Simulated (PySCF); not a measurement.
## A parent and its derivatives

Theory: TDDFT B3LYP/def2-SVPD, vertical, gas phase, core orbitals frozen in the response in PySCF 2.14.0, density-fitted response routines. Geometries: GFN2-xTB; one conformer of each isolated species. Triplets are in the Tamm–Dancoff approximation.

Parent: `C#C[C@@H](C)NC(=O)[SiH3]`, with lowest singlet excitation energy 4.79 eV, mean static polarisability 99.6 au, S1–T1 gap 0.56 eV, HOMO–LUMO gap 6.27 eV, lowest triplet energy 4.23 eV. Its spectrum: 259 nm (f 0.002); 210 nm (f 0.004); 197 nm (f 0.076); 194 nm (f 0.042); 192 nm (f 0.006).

(1) Order the derivatives by their lowest singlet excitation, lowest first, with the shift from the parent.
A. C-C bond made double: `C#CC(=C)NC(=O)[SiH3]`
B. terminal C group replaced by H: `C#CCNC(=O)[SiH3]`
C. C replaced by Si: `C#C[Si@@H](C)NC(=O)[SiH3]`

(1) A (shift -0.56 eV), C (shift -0.12 eV), B (shift +0.01 eV).

| change | SMILES | Δ S1 (eV) | Δ α (au) | Δ S1−T1 (eV) | Δ gap (eV) | Δ T1 (eV) |
| --- | --- | --- | --- | --- | --- | --- |
| C replaced by Si | C#C[Si@@H](C)NC(=O)[SiH3] | -0.12 | +11.5 | -0.02 | -0.12 | -0.10 |
| terminal C group replaced by H | C#CCNC(=O)[SiH3] | +0.01 | -12.4 | +0.01 | +0.03 | 0.00 |
| C-C bond made double | C#CC(=C)NC(=O)[SiH3] | -0.56 | +2.6 | +0.43 | -1.05 | -0.99 |

S1 falls most with C-C bond made double (-0.56 eV), and none raises it by more than 0.03 eV. S1 is simply the lowest singlet of each species and needn't be the same kind of state throughout.

Time and hardware: 4 timed runs behind this (TDDFT B3LYP/def2-SVPD; inputs of 14 to 17 atoms) took 70 s to 1.9 min of wall time each, on one thread of Arm Neoverse N1. The hosts were shared with other jobs, which can slow a run.
